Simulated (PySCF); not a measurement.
# Structure elucidation problem

The spectra below were simulated for a compound C$_{6}$H$_{9}$FOSi.

¹H NMR (500 MHz, computed): δ 4.25 (m, 1H), 4.17 (m, 1H), 4.07 (m, 1H), 3.77 (m, 1H), 3.75 (m, 1H), 2.80 (m, 1H), 2.74 (m, 1H), 2.49 (d, 1H), 1.90 (m, 1H).

¹³C{¹H} NMR (computed): δ 83.1 (C), 79.8 (CH), 74.8 (CH), 65.6 (CH2), 64.5 (CH2), 6.7 (CH).

All values are calculated (PySCF 2.14): shieldings: GIAO HF/pcSseg-1, PBE0-D3(BJ)/def2-SVP structure. One conformer, relativity neglected, isolated molecule.

Referencing at the same level of theory: ¹H (σref 31.69), ¹³C (σref 190.85) against TMS.

**Question.** Propose a structure and justify it.

**Answer.** 
1. Rings plus π bonds: 3 (1 ring in the answer).
2. 6 carbon signals for 6 carbons: no two carbons are equivalent.
3. Carbon types of the structure: 1 × C, 3 × CH, 2 × CH2, leaving 2 H on heteroatoms.
4. δC 83.1: alkyne carbon; the triple bond shields along its axis, which puts it between sp3 and sp2 carbons.
5. δC 79.8: terminal alkyne carbon; the triple bond shields along its axis, which puts it between sp3 and sp2 carbons.
6. δC 74.8: sp3 CH bonded to F and Si; pulled downfield by the heteroatom.
7. δC 65.6, 64.5: sp3 CH2 bonded to O; the inductive effect lowers its shielding.
8. δC 6.7: propargylic sp3 CH bonded to Si; an electropositive neighbour leaves it electron-rich and shielded.
9. δH 3.77: hydrogen on an sp3 CH bonded to F and Si; its carbon carries F, which withdraws density.
10. δH 2.49: hydrogen on a terminal alkyne carbon; it lies on the axis of the triple bond, in its shielding cone.

The compound is SMILES [C@@H]1(C#C)COC[C@@H](F)[SiH2]1.

The data come from this structure; uniqueness wasn't tested.

Splittings by ¹⁹F in the carbon and heteronuclear signals aren't shown, as no couplings were computed. Shifts are as computed. Against solution values, carbons near 30 ppm lie about -0 ppm off and those near 130 ppm about +7 ppm. Of 1309 compounds with measured shifts, 239 miss one by over three times the rms of a fit or turn the order of signals round; such compounds aren't used in these exercises. Multiplicities follow the n + 1 count of equivalent neighbours, as no J values were calculated; m marks all less simple cases, F and P coupling included.

Time and hardware: the HF/pcSseg-1 NMR shielding run behind this (18 atoms in its input) took 35 s (wall time) on one thread of Arm Neoverse N1, with a peak memory of 0.93 GiB. The host was shared with other jobs, which can slow a run.
